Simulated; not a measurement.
Reaction (formal exchange of groups at a B–C bond): `S=CB(S)Cl` + `C=COC(C)C` → `CC(C)OB(S)Cl` + `C=CC=S`

Program: an electronic-structure code. Geometries: PBE0-D4/def2-TZVP. ΔE: electronic, gas phase. CCSD(T)/CBS adds triple-zeta CCSD(T) − MP2 to the extrapolated MP2 energy (def2 sets, frozen cores). Functionals use def2-TZVPP. One conformer a species, not always the lowest.

`S=CB(S)Cl`:

Cartesian coordinates in Å:
```
S -0.385 1.717 -1.716
C -0.336 0.365 -0.843
B 0.353 0.228 0.558
S 0.363 -1.332 1.426
Cl 1.138 1.580 1.328
H -0.815 -0.530 -1.251
H -0.318 -2.027 0.498
```

`C=COC(C)C`:

Cartesian coordinates in Å:
```
C -1.435 0.970 -1.611
C -0.488 1.578 -0.901
O 0.264 1.097 0.102
C 0.074 -0.259 0.508
C 0.586 -0.352 1.926
C 0.799 -1.200 -0.434
H -1.726 -0.063 -1.476
H -1.950 1.539 -2.372
H -0.230 2.615 -1.089
H -1.003 -0.471 0.497
H 0.044 0.333 2.579
H 0.461 -1.368 2.307
H 1.648 -0.098 1.963
H 0.617 -2.238 -0.145
H 0.467 -1.068 -1.464
H 1.874 -1.014 -0.391
```

`CC(C)OB(S)Cl`:

```xyz
15

C     0.386   -1.600   -0.210
C    -0.479   -0.389    0.058
C    -1.343   -0.538    1.288
O     0.367    0.750    0.270
B     0.796    1.591   -0.675
S     1.892    2.929   -0.142
Cl    0.327    1.428   -2.381
H     1.052   -1.785    0.636
H    -0.238   -2.483   -0.360
H     0.992   -1.454   -1.106
H    -1.109   -0.189   -0.815
H    -0.723   -0.716    2.170
H    -1.935    0.362    1.457
H    -2.025   -1.383    1.167
H     2.041    3.476   -1.356
```

`C=CC=S`:

```xyz
8

C     0.107    0.811   -0.967
C    -0.206    0.374    0.256
C     0.054   -0.984    0.667
S    -0.291   -1.599    2.123
H     0.571    0.154   -1.696
H    -0.088    1.831   -1.275
H    -0.669    1.027    0.988
H     0.521   -1.615   -0.094
```

(1) Is it downhill or uphill in electronic energy at CCSD(T)/CBS, and by how much? (An estimate is asked.)

(2) What do these levels give: PBE-D4, r2SCAN-D4, PBE0-D4, ωB97M-V, PBE, PBE0, HF/def2-TZVPP, MP2/def2-TZVPP, SCS-MP2/def2-TZVPP, CCSD(T)/def2-TZVPP, HF/def2-QZVPP, CCSD/CBS(def2)? (Best estimate.)

Largest T1 diagnostic among the species: 0.016.

## Answers

(1) The program gave: Downhill: ΔE = -176.7 kJ/mol.

(2) Computed: PBE-D4 -167.0, r2SCAN-D4 -177.9, PBE0-D4 -173.6, ωB97M-V -173.8, PBE -168.6, PBE0 -174.8, HF/def2-TZVPP -195.1, MP2/def2-TZVPP -178.5, SCS-MP2/def2-TZVPP -177.7, CCSD(T)/def2-TZVPP -175.6, HF/def2-QZVPP -196.0, CCSD/CBS(def2) -178.5 kJ/mol.

In def2-TZVPP, CCSD(T) changes the Hartree–Fock value by +19.5 kJ/mol (the triples alone add +1.7 kJ/mol) and MP2 changes it by +16.6 kJ/mol. From PBE to PBE0 (25 % exact exchange), in def2-TZVPP and without D4, ΔE moves by −6.2 kJ/mol.

Wall times of runs on species here (7 to 16 atoms): PBE-D4/def2-TZVPP single point (4 runs), 2.5 to 3.7 s each on 2 threads, plus one NVIDIA H100 GPU for 2 of the runs; wB97M-V/def2-TZVPP single point (4 runs), 4.4 to 17 s each on 2 threads, plus one NVIDIA H100 GPU for 2 of the runs; MP2/def2-QZVPP single point (4 runs), 5 to 24 s each on 2 threads, plus one NVIDIA H100 GPU for 2 of the runs; PBE0-D4/def2-TZVP vibrational analysis (3 runs), 96 s to 2.6 min each on 2 threads, plus one NVIDIA H100 GPU for one of the runs. They ran on various AMD EPYC and Arm Neoverse processors. The hosts and some GPUs were shared with other jobs. The program was a development build.
